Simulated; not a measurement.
Basis sets compared for `Sc1ccc(-c2ccc(-c3ccc(S)o3)o2)o1`. Total charge 0; singlet. Geometry PBE-D4/def2-SVP. The program on 2 threads of AMD EPYC 7R13 on a shared host and a share (18 GiB) of an NVIDIA H100 80GB HBM3; times are rough, and most runs start from earlier orbitals.

```xyz
25

S     3.4850   -3.8526    3.4032
C     2.6870   -3.1395    2.0191
C     2.8397   -3.3722    0.6642
C     2.0487   -2.3938   -0.0093
C     1.4504   -1.6315    0.9837
C     0.5294   -0.5319    0.9588
C    -0.0803    0.2057    1.9648
C    -0.8858    1.1814    1.3146
C    -0.7191    0.9807   -0.0491
C    -1.2542    1.6474   -1.2013
C    -1.1073    1.4501   -2.5670
C    -1.9324    2.4275   -3.1995
C    -2.5202    3.1646   -2.1872
S    -3.5144    4.6030   -2.2414
O    -2.0981    2.6987   -0.9648
O     0.1394   -0.0642   -0.2684
O     1.8489   -2.0692    2.2183
H     2.3529   -4.2269    4.0747
H     3.4468   -4.1670    0.2185
H     1.9109   -2.2648   -1.0874
H     0.0523    0.0484    3.0398
H    -1.5166    1.9492    1.7733
H    -0.4903    0.6805   -3.0412
H    -2.0939    2.5767   -4.2721
H    -4.5788    4.0996   -1.5443
```

Single mean-field runs in def2-TZVP are fitted with def2-universal-jkfit.

Binding counts from free atoms (S triplet, C triplet, O triplet, H doublet) in the same basis, without a counterpoise term.

```json
{"level": "PBE-D4/def2-SVP", "functions": "286", "energy (Eh)": "-1482.2505", "HOMO (eV)": "-4.57", "LUMO (eV)": "-2.24", "binding per atom (eV)": "5.33", "wall time": "8 s"}
{"level": "PBE0-D4/def2-SVP", "functions": "286", "energy (Eh)": "-1482.3267", "HOMO (eV)": "-5.43", "LUMO (eV)": "-1.60", "binding per atom (eV)": "5.17", "wall time": "10 s"}
```

(1) Estimate the rows for PBE-D4/def2-TZVP (with forces), PBE0-D4/def2-TZVP.

## Answers

(1) 
| level | functions | energy (Eh) | HOMO (eV) | LUMO (eV) | binding per atom (eV) | wall time |
| --- | --- | --- | --- | --- | --- | --- |
| PBE-D4/def2-TZVP (with forces) | 587 | -1483.2741 | -4.66 | -2.39 | 5.25 | 11 s |
| PBE0-D4/def2-TZVP | 587 | -1483.3457 | -5.44 | -1.71 | 5.08 | 11 s |
